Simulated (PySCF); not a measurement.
Screening by computed properties: pick the candidate that meets the target.

All species are isolated and taken at one optimised geometry (atoms past krypton carry core potentials, spin–orbit coupling is left out); the electronic structure was computed with PySCF and density fitting.

Dipoles, sizes and rotational constants follow the conformer. The torsions of the flexible species, by atom-mapped SMILES:
- `[CH3:1][CH2:2][CH2:3][CH:4]([O:5][CH3:6])[O:7][CH3:8]`: C1–C2–C3–C4 179°, C2–C3–C4–O5 61°, C3–C4–O5–C6 176°, C3–C4–O7–C8 -82°
- `[CH:1]#[C:2]/[CH:3]=[CH:4]\[CH:5]=[O:6]`: C3–C4–C5–O6 180°
- `[CH3:1][CH2:2][N:3]=[C:4]=[O:5]`: C1–C2–N3–C4 -27°
- `[CH3:1][CH2:2][CH2:3][C:4](=[O:5])[Cl:6]`: C1–C2–C3–C4 179°, C2–C3–C4–O5 -1°
- `[CH3:1][O:2][CH:3]([O:4][CH3:5])[CH:6]([CH3:7])[CH3:8]`: C1–O2–C3–O4 -63°, O2–C3–O4–C5 157°, O2–C3–C6–C7 62°

(1) Wanted: lowest singlet excitation between 5.4 eV and 6.8 eV (TDDFT PBE0/def2-SVPD) and HOMO–LUMO gap below 8 eV (PBE0/def2-SVPD), at PBE0-D3(BJ)/def2-SVP geometries. Which candidate meets both?
A. `[O+]#[C-]->[Ru+]1234([OH])(<-[C-]#[O+])<-[cH]5[cH]->1[cH]->2[cH-]->3[cH]->45`
B. `CCN=C=O`
C. `CCCC(OC)OC`
D. `CCCC(=O)Cl`
E. `C#C/C=C\C=O`
F. `[CH3][Mg][C]#N`

(2) Wanted: lowest triplet excitation (Tamm–Dancoff) above 4 eV (TDA PBE0/def2-SVPD) and dipole moment above 3.8 D (PBE0/def2-SVPD), at PBE0-D3(BJ)/def2-SVP geometries. Which candidate meets both?
A. `O=C(CCC)Cl`
B. `COC(CCC)OC`
C. `[CH3][Mg][C]#N`
D. `C#C/C=C\C=O`

(3) Wanted: electronic spatial extent ⟨r²⟩ about the centre of nuclear charge between 600 bohr² and 800 bohr² (PBE0/def2-SVPD) and smallest rotational constant above 1.05 GHz (PBE0-D3(BJ)/def2-SVP), at PBE0-D3(BJ)/def2-SVP geometries. Which candidate meets both?
A. `C(C)(C)C(OC)OC`
B. `[CH3][Mg][C]#N`
C. `CCCC(OC)OC`
D. `C(/C=C\C#C)=O`
E. `CCCC(=O)Cl`
F. `CCN=C=O`

Results:

(1) F. Computed values:
```csv
species,lowest singlet excitation,HOMO–LUMO gap
[O+]#[C-]->[Ru+]1234([OH])(<-[C-]#[O+])<-[cH]5[cH]->1[cH]->2[cH-]->3[cH]->45,2.98 eV,4.89 eV
C#C/C=C\C=O,3.22 eV,5.02 eV
CCCC(=O)Cl,5.27 eV,7.53 eV
[CH3][Mg][C]#N,5.62 eV,6.86 eV
CCN=C=O,6.63 eV,8.35 eV
CCCC(OC)OC,7.04 eV,8.18 eV
```

(2) C. Computed values:
| species | lowest triplet excitation (Tamm–Dancoff) | dipole moment |
| --- | --- | --- |
| C#C/C=C\C=O | 2.72 eV | 3.47 D |
| O=C(CCC)Cl | 4.71 eV | 3.03 D |
| [CH3][Mg][C]#N | 4.89 eV | 4.12 D |
| COC(CCC)OC | 6.87 eV | 1.68 D |

(3) D. Computed values:
| species | electronic spatial extent ⟨r²⟩ about the centre of nuclear charge | smallest rotational constant |
| --- | --- | --- |
| CCN=C=O | 493 bohr² | 2.466 GHz |
| [CH3][Mg][C]#N | 573 bohr² | 2.046 GHz |
| C(/C=C\C#C)=O | 669 bohr² | 1.657 GHz |
| CCCC(=O)Cl | 1001 bohr² | 1.128 GHz |
| C(C)(C)C(OC)OC | 1140 bohr² | 1.234 GHz |
| CCCC(OC)OC | 1314 bohr² | 0.970 GHz |

Wall-clock times with 7 to 22 atoms in the input: PBE0-D3(BJ)/def2-SVP geometry optimisation (6 runs), 12 s to 4.7 min each; TDDFT PBE0/def2-SVPD (7 runs), 5.1 s to 9.3 min each. They ran on one thread of various Arm Neoverse and Intel Xeon processors (where recorded). The times give a sense of scale, and aren't a controlled comparison. Some hosts were shared with other jobs, which can slow a run.
